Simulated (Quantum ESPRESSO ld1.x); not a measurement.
Values are calculated unless marked as measured or tabulated.
Fm14+, 86 electrons, occupied as [Hg] 5f5 6p1 (the NIST ground configuration).

Level of theory: Dirac Kohn-Sham, PBEsol, spin-unpolarised, spherical densities, point nucleus; open shells are shared between the two j in proportion to 2j + 1 (ld1.x of Quantum ESPRESSO 7.5).

Energy parts (eV):
| part | energy |
|---|---|
| total | -948520 |
| kinetic | 1230631 |
| electron-nucleus | -2490191 |
| Hartree | 325803 |
| exchange-correlation | -14763 |

Orbitals (lengths in bohr, moments of r in powers of bohr; r(90%) holds 90 % of the orbital's charge):
orbital      occ.  eigenvalue (eV)  r(90%)      <r^2>  small-component weight
1s1/2           2          -142793  0.0224  0.0002040                1.56e-01
2s1/2           2         -27768.1  0.0787   0.002965                3.74e-02
2p1/2           2         -26838.7  0.0677   0.002004                3.75e-02
2p3/2           4         -20985.4  0.0828   0.003161                3.05e-02
3s1/2           2         -7389.29   0.191    0.01928                1.30e-02
3p1/2           2         -6970.05   0.184    0.01718                1.29e-02
3p3/2           4         -5591.67   0.212    0.02321                1.08e-02
3d3/2           4         -4956.64   0.188    0.01723                1.07e-02
3d5/2           6         -4692.32   0.196    0.01880                1.03e-02
4s1/2           2         -2165.22   0.399    0.08785                4.87e-03
4p1/2           2         -1972.53   0.400    0.08677                4.76e-03
4p3/2           4         -1597.54   0.454     0.1124                3.96e-03
4d3/2           4         -1300.26   0.455     0.1093                3.74e-03
4d5/2           6         -1233.76   0.471     0.1171                3.56e-03
4f5/2           6         -842.259   0.463     0.1056                3.22e-03
4f7/2           8         -823.738   0.470     0.1091                3.15e-03
5s1/2           2         -697.726   0.792     0.3538                1.72e-03
5p1/2           2         -617.915   0.820     0.3755                1.62e-03
5p3/2           4         -517.948   0.926     0.4799                1.33e-03
5d3/2           4         -401.168    1.01     0.5583                1.14e-03
5d5/2           6         -385.644    1.04     0.5949                1.08e-03
5f5/2     2.14286         -250.221    1.26     0.8320                7.61e-04
5f7/2     2.85714         -247.111    1.28     0.8550                7.43e-04
6s1/2           2         -288.575    1.52      1.325                5.86e-04
6p1/2    0.333333         -258.660    1.61      1.475                5.34e-04
6p3/2    0.666667         -231.046    1.77      1.813                4.56e-04

The highest occupied level is 6p3/2 at -231.05 eV. The density falls to 0.001 e/bohr^3 at r = 2.29 bohr. For comparison, the ionisation energy in NIST's Atomic Spectra Database is 276 eV (theoretical). In exact Kohn-Sham theory the highest level is minus the ionisation energy, but local and semilocal functionals leave it too shallow, through self-interaction and a potential that decays too fast; potentials with the right tail come closer. Summed over all electrons, <r^2> = 21.57 bohr^2, which gives a Langevin (diamagnetic) susceptibility term of -17.1 x 10^-6 cm^3/mol.

Beside tabulated values, note that spin-unpolarised runs miss the spin-polarisation part of the exchange energy of open shells.

The calculation behind this took 0.88 s on one thread (processor not recorded).
